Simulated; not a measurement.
The same ligand exchange along the group B, Al, Ga, In.

Calculated with an electronic-structure code (gas phase, PBE0-D4/def2-TZVP geometries, no zero-point term in ΔE). CBS: MP2 limit from def2 TZ/QZ plus the TZ coupled-cluster correction, frozen cores. Elements past krypton have def2 core potentials. For In outer-core shells are correlated without core-valence functions, which leaves a few kJ/mol of doubt a bond. One conformer a species, not always the lowest.

Q: Order these by ΔE at CCSD(T)/CBS, lowest first. (Best estimate.)
A. `C[NH][In]([Cl])[Cl]` + `O[SiH3]` → `[SiH3][O][In]([Cl])[Cl]` + CH₃NH₂
B. `CNB(Cl)Cl` + `O[SiH3]` → `[SiH3]OB(Cl)Cl` + CH₃NH₂
C. `C[NH][Al]([Cl])[Cl]` + `O[SiH3]` → `[SiH3][O][Al]([Cl])[Cl]` + CH₃NH₂

A: C (-61.4 kJ/mol), A (-25.0 kJ/mol), B (+3.6 kJ/mol).

Largest T1 diagnostic: 0.014, for `[SiH3][O][In]([Cl])[Cl]`.

Wall times of runs on species here: PBE0-D4/def2-TZVP vibrational analysis (8 runs), 22 s to 2.5 min each. They ran on 2 to 4 threads of AMD EPYC 7R13 or Arm Neoverse V2 (where recorded), plus one NVIDIA H100 GPU for one of the runs. Some shared hosts and GPUs; development build.
